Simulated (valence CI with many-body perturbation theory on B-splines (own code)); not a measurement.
## Energy levels of Pa LX

Calculated by relativistic CI+MBPT: four valence electrons over a frozen Dirac-Fock core [Ar] 3d10, a basis of 11 s, 11 p, 10 d, 8 f, 5 g, 2 h functions for each j, with the one-electron correlation potential Σ1, the two-electron term Σ2, the three-electron term Σ3, Breit, model QED; selected CI, second order for the rest, scaled by the run's own slope (own B-spline code, finite nucleus).

The last digits are not significant, and no measured levels were compared; by estimate large intervals hold to a few tenths of a per cent, small ones and those within an open d or f shell to about a per cent. Among the levels kept, up to 430 cm⁻¹ of a level comes from second order outside the variational space, and about a tenth of that is noise between levels of different J, which matters for small intervals.

Levels 46 to 90 of 181, with energies above the lowest level, (4s^2 4p1/2^2) J=0. "Leading %" is the weight of the configuration and term that name the level; weights of strongly mixed levels are sums over their largest components and can fall short. In the jj column 3d3/2^4 stands for four electrons in 3d with j = 3/2. Lifetimes count E1, E2, E3, M1 and M2 decay at the calculated energies, and are blank where another channel may lead or the interval is too uncertain; long ones can be off by a factor of two.

```
No.  Configuration  Term  J  E (eV)  Leading %  Lifetime      g                   Leading jj
 46        4s4p²4d    ³D  2   954.5         30    165 fs  1.374  4s 4p1/2 4p3/2 4d3/2 (94 %)
 47        4s4p²4d    ³D  1   956.4         39    219 fs  1.111  4s 4p1/2 4p3/2 4d3/2 (98 %)
 48        4s4p²4d    ³G  3   957.1         40    232 fs  0.988  4s 4p1/2 4p3/2 4d3/2 (97 %)
 49        4s4p²4d    ³D  1   973.1         44    113 fs  0.977  4s 4p1/2 4p3/2 4d3/2 (94 %)
 50        4s4p²4f   ³F°  4   973.1         38   2.60 ps  1.255      4s 4p1/2^2 4f7/2 (99 %)
 51        4s4p²4d    ³F  2   977.2         33    109 fs  0.988  4s 4p1/2 4p3/2 4d3/2 (90 %)
 52        4s4p²4d    ³P  0   977.5         72    125 fs         4s 4p1/2 4p3/2 4d3/2 (85 %)
 53        4s4p²4f   ³G°  3   977.9         26   2.32 ps  1.008      4s 4p1/2^2 4f7/2 (96 %)
 54        4s4p²4d    ⁵D  4   980.6         47   54.0 ps  1.387  4s 4p1/2 4p3/2 4d5/2 (99 %)
 55        4s4p²4d    ³G  5   994.4         61   34.6 ps  1.267  4s 4p1/2 4p3/2 4d5/2 (99 %)
 56        4s4p²4d    ³P  2   995.4         37    968 fs  1.375  4s 4p1/2 4p3/2 4d5/2 (97 %)
 57        4s4p²4d    ³F  3  1002.9         42    918 fs  1.263  4s 4p1/2 4p3/2 4d5/2 (96 %)
 58        4s4p²4d    ³D  3  1008.7         61    681 fs  1.302  4s 4p1/2 4p3/2 4d5/2 (96 %)
 59        4s4p²4d    ³P  1  1009.6         39    887 fs  1.163  4s 4p1/2 4p3/2 4d5/2 (92 %)
 60        4s4p²4d    ¹G  4  1012.0         41   1.14 ps  1.157  4s 4p1/2 4p3/2 4d5/2 (94 %)
 61        4s4p²4d    ¹D  2  1012.8         34    780 fs  1.103  4s 4p1/2 4p3/2 4d5/2 (92 %)
 62        4s4p²4d    ³D  3  1018.4         41    273 fs  1.235  4s 4p1/2 4p3/2 4d5/2 (97 %)
 63        4s4p²4d    ³F  4  1020.5         54    386 fs  1.167  4s 4p1/2 4p3/2 4d5/2 (94 %)
 64        4s4p²4d    ³D  1  1021.9         40    529 fs  0.906  4s 4p1/2 4p3/2 4d5/2 (96 %)
 65          4s4p³   ³P°  2  1026.7         50    322 fs  1.455            4s 4p3/2^3 (98 %)
 66        4s4p²4d    ³S  1  1029.9         29    452 fs  1.348  4s 4p1/2 4p3/2 4d5/2 (97 %)
 67        4s4p²4d    ³P  0  1030.6         49    586 fs         4s 4p1/2 4p3/2 4d5/2 (92 %)
 68        4s4p²4d    ³D  2  1031.6         42    308 fs  1.159  4s 4p1/2 4p3/2 4d5/2 (94 %)
 69        4s4p²4d    ¹F  3  1033.3         44    278 fs  1.061  4s 4p1/2 4p3/2 4d5/2 (94 %)
 70        4s4p²4d    ³P  2  1035.9         41    220 fs  1.174  4s 4p1/2 4p3/2 4d5/2 (93 %)
 71         4s²4d²    ³F  2  1038.1         61   87.9 fs  0.798          4s^2 4d3/2^2 (87 %)
 72          4s4p³   ¹P°  1  1047.5         36    144 fs  1.184            4s 4p3/2^3 (98 %)
 73         4s²4d²    ³P  0  1049.9         62   86.7 fs                 4s^2 4d3/2^2 (89 %)
 74         4s²4d²    ³F  3  1089.8         68    218 fs  1.054      4s^2 4d3/2 4d5/2 (68 %)
 75         4s²4d²    ¹G  4  1091.6         48    250 fs  1.041      4s^2 4d3/2 4d5/2 (60 %)
 76          4p³4d   ³F°  2  1094.2         29    717 fs  1.026   4p1/2^2 4p3/2 4d3/2 (92 %)
 77         4s²4d²    ³P  2  1096.4         34    184 fs  1.093      4s^2 4d3/2 4d5/2 (74 %)
 78          4p³4d   ³P°  0  1098.9         60    601 fs          4p1/2^2 4p3/2 4d3/2 (94 %)
 79         4s²4d²    ³P  1  1101.0         93    153 fs  1.490      4s^2 4d3/2 4d5/2 (93 %)
 80          4p³4d   ³D°  1  1102.4         33    488 fs  1.096   4p1/2^2 4p3/2 4d3/2 (95 %)
 81          4p³4d   ³F°  3  1103.9         27    387 fs  1.082   4p1/2^2 4p3/2 4d3/2 (94 %)
 82        4s²4p4f    ³F  3  1104.2         30    394 fs  1.000      4s^2 4p3/2 4f5/2 (69 %)
 83        4s²4p4f    ³D  2  1107.7         39    583 fs  0.978      4s^2 4p3/2 4f5/2 (79 %)
 84        4s²4p4f    ³D  1  1109.2         97   1.68 ps  0.500      4s^2 4p3/2 4f5/2 (97 %)
 85        4s²4p4f    ³F  4  1113.6         48    602 fs  1.138      4s^2 4p3/2 4f7/2 (46 %)
 86        4s²4p4f    ³G  5  1122.2         98   1.96 ps  1.195      4s^2 4p3/2 4f7/2 (98 %)
 87        4s²4p4f    ³D  3  1122.2         43   2.24 ps  1.158      4s^2 4p3/2 4f7/2 (96 %)
 88        4s²4p4f    ¹G  4  1124.4         44    655 fs  1.116      4s^2 4p3/2 4f7/2 (39 %)
 89        4s²4p4f    ¹D  2  1132.1         52   1.71 ps  1.080      4s^2 4p3/2 4f7/2 (88 %)
 90        4s4p4d²   ⁵G°  2  1142.6         56    543 fs  0.519      4s 4p1/2 4d3/2^2 (95 %)
```

Where two levels of one J and parity lie close, their mixing, g and order are uncertain.

Run time: a run of the calculation behind this needed 2.2 min of wall time on one thread of Arm Neoverse V2. The host was shared, so the time is rough.
